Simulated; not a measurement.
Reactions of BClH4Si (`B[SiH2]Cl`).

Program: an electronic-structure code. Geometries: PBE0-D4/def2-TZVP. ΔE: electronic, gas phase. CBS: MP2 limit from def2 TZ/QZ plus the TZ coupled-cluster correction, frozen cores. This one scheme is used for every species. Each species was taken in one conformer, which may not be the lowest. Close contacts that the SMILES don't draw, and that count in the energies: Al···F 2.02 Å in `FC[SiH2][AlH][Cl]`; F···B 1.84 Å in `B[SiH2][SiH2]CF`.

(1) Order these by ΔE at CCSD(T)/CBS, lowest first. (Best estimate.)
A. `B[SiH2]Cl` + `O[SiH2]OCF` → `O[SiH2][SiH2]Cl` + `BOCF`
B. `B[SiH2]Cl` + `N[SiH3]` → `B[SiH2]N[SiH3]` + HCl
C. `B[SiH2]Cl` + `F[C@H]1C[Si@@H]1F` → `F[SiH2]Cl` + `B[C@@H]1C[Si@@H]1F`
D. `B[SiH2]Cl` + `N[SiH3]` → `[SiH3]N[SiH2]Cl` + BH₃
E. `B[SiH2]Cl` + `[OH][Al]([OH])[F]` → `B[O][Al]([OH])[F]` + `[SiH3]Cl`
F. `B[SiH2]Cl` + `NCCN` → `BNCCN` + `[SiH3]Cl`
G. `B[SiH2]Cl` + H–F → `B[SiH2]F` + HCl
H. `B[SiH2]Cl` + `FC[SiH2][AlH][Cl]` → `B[SiH2][SiH2]CF` + `[Cl][AlH][Cl]`

Largest T1 diagnostic: 0.014, for `B[SiH2][SiH2]CF`.

Results:

(1) C (-3.35 eV), F (-1.91 eV), E (-1.66 eV), D (-0.95 eV), H (-0.64 eV), A (-0.46 eV), G (-0.31 eV), B (+0.42 eV).

Wall times of runs on species here (2 to 14 atoms): PBE0-D4/def2-TZVP relaxation (22 runs), 0.65 s to 2.8 min each; PBE0-D4/def2-TZVP vibrational analysis (17 runs), 1.2 s to 3 min each. They ran on 2 to 4 threads of various AMD EPYC, Arm Neoverse and Intel Xeon processors (where recorded). Some hosts were shared, so the times are rough. The program was a development build.
